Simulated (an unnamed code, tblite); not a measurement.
Forces on GeH3(NHEt) (C₂H₉GeN) at its r2SCAN-D4/def2-SVP geometry. The state is a singlet with charge 0.

The xTB rows come from tblite.

GFN1-xTB (tblite), largest force 0.79 eV/Å:

```xyz
13
positions Å, forces eV/Å
Ge   -1.769   -1.260    0.011   -0.640   -0.243   -0.186
H    -1.928   -2.510    0.887    0.057    0.647   -0.446
H    -2.774   -0.168    0.409    0.460   -0.571   -0.209
H    -2.016   -1.636   -1.472    0.026    0.181    0.728
N    -0.090   -0.590    0.347    0.300   -0.396    0.342
C     0.372    0.589   -0.372   -0.109    0.470   -0.621
C     1.617    1.179    0.277    0.445   -0.013    0.253
H     0.631   -1.311    0.383   -0.119    0.245   -0.080
H     0.578    0.396   -1.450   -0.009   -0.082    0.383
H    -0.440    1.339   -0.353    0.129   -0.081    0.035
H     1.420    1.427    1.331    0.023   -0.060   -0.331
H     1.947    2.089   -0.248   -0.227   -0.287    0.133
H     2.452    0.458    0.250   -0.336    0.190   -0.003
```

GFN2-xTB (tblite), largest force 0.54 eV/Å:

```
Ge -0.018 0.008 0.062
H 0.077 0.447 -0.301
H 0.362 -0.372 -0.148
H 0.016 0.106 0.442
N -0.293 -0.212 -0.168
C -0.112 0.218 -0.304
C 0.466 0.090 0.239
H -0.121 0.277 -0.043
H -0.004 -0.076 0.360
H 0.179 -0.283 0.098
H 0.044 -0.093 -0.436
H -0.223 -0.357 0.197
H -0.372 0.247 0.000
```

PBE0-D4/def2-TZVP (unnamed code), largest force 0.37 eV/Å:

```
Ge 0.066 0.030 -0.017
H -0.006 -0.023 0.010
H -0.014 0.018 -0.002
H 0.018 0.011 0.012
N 0.279 -0.119 -0.072
C -0.083 0.108 -0.185
C 0.112 0.013 0.082
H -0.251 0.264 -0.032
H -0.064 0.023 0.347
H 0.230 -0.217 0.022
H 0.049 -0.061 -0.297
H -0.101 -0.238 0.130
H -0.236 0.190 0.002
```

Wall times with 13 atoms in the input: PBE0-D4/def2-TZVP single point in the unnamed code, 1.9 s on 4 threads, on Intel Xeon 6975P-C. The times give a sense of scale. The hosts were shared, so the times are rough. The unnamed code was a development build.
